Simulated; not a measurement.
`ClBCCl` + `[F][Ag]` → `FB(Cl)CCl` + `[AgH]`  (redistribution)

Computed with an electronic-structure code on PBE0-D4/def2-TZVP structures; ΔE is electronic, products minus reactants. CCSD(T)/CBS is the MP2 limit (def2-TZVPP, def2-QZVPP) plus CCSD(T) − MP2 in def2-TZVPP, frozen cores. DFT in def2-TZVPP. def2 core potentials past Kr. For Ag outer-core shells are correlated without core-valence functions, which leaves a few kJ/mol of doubt a bond. Each species was taken in one conformer, which may not be the lowest.

`ClBCCl`:

Z-matrix (Å, degrees):
```
C
B 1 1.562
Cl 1 1.804 2 96.5
H 1 1.088 2 116.8 3 -113.5
H 1 1.088 2 115.9 3 112.7
Cl 2 1.743 1 120.2 3 98.7
H 2 1.190 1 121.6 3 -79.1
```

`[F][Ag]`:

Cartesian coordinates in Å:
```
F -0.568 0.573 -0.579
Ag 0.568 -0.573 0.579
```

`FB(Cl)CCl`:

Z-matrix (Å, degrees):
```
C
Cl 1 1.795
B 1 1.569 2 103.6
H 1 1.089 2 107.3 3 120.0
H 1 1.087 2 107.4 3 -121.4
Cl 3 1.747 1 121.8 2 -92.1
F 3 1.315 1 120.1 2 86.7
```

`[AgH]`:

Z-matrix (Å, degrees):
```
Ag
H 1 1.617
```

```json
{"level": "LDA (SPW92)", "ΔE (kcal/mol)": "-47.3"}
{"level": "BLYP-D4", "ΔE (kcal/mol)": "-37.5"}
{"level": "B97M-V", "ΔE (kcal/mol)": "-39.4"}
{"level": "B2PLYP", "ΔE (kcal/mol)": "-36.9"}
{"level": "revPBE", "ΔE (kcal/mol)": "-36.3"}
{"level": "MP2/def2-SVP", "ΔE (kcal/mol)": "-41.7"}
{"level": "HF/def2-TZVPP", "ΔE (kcal/mol)": "-29.3"}
{"level": "HF/CBS(def2)", "ΔE (kcal/mol)": "-27.9"}
```

Problem. What does CCSD(T)/CBS give? (Best estimate.)

Solution. The program gave: -35.2 kcal/mol. The listed levels differ from it by -12.1, -2.3, -4.2, -1.7, -1.1, -6.5, 5.9, 7.3 kcal/mol.

Largest T1 diagnostic among the species: 0.026, so the coupled-cluster value is less sure than usual.

In def2-TZVPP, CCSD(T) changes the Hartree–Fock value by −8.9 kcal/mol (the triples alone add −1.2 kcal/mol) and MP2 changes it by −9.6 kcal/mol. From PBE to PBE0 (25 % exact exchange), in def2-TZVPP and without D4, ΔE moves by +0.7 kcal/mol. Leaving LDA and LC-ωPBE aside and taking each functional with its dispersion term where it has one, the values, not all of them listed here, spread over 6.0 kcal/mol, from B97M-V to ωB97X-V. LDA lies −8.8 kcal/mol from PBE without D4.

CCSD(T)/CBS has its own doubt, a few kJ/mol and more with outer-core shells, so smaller differences from it don't rank the levels.

Wall-clock times of runs on species here (2 to 7 atoms): CCSD(T)/def2-SVP single point (4 runs), 0.55 to 3.9 s each; PBE0-D4/def2-TZVPP single point (4 runs), 0.56 to 8.1 s each; wB97X-V/def2-TZVPP single point (4 runs), 1.6 to 11 s each; CCSD(T)/def2-QZVPP single point (2 runs), 6.5 to 8.5 s each; MP2/def2-QZVPP single point (2 runs), 15 to 22 s each; PBE0-D4/def2-TZVP vibrational analysis (4 runs), 5.5 s to 2.5 min each. They ran on 2 threads of AMD EPYC 7R13 or Arm Neoverse V1 (where recorded). Some hosts were shared, so the times are rough. The program was a development build.
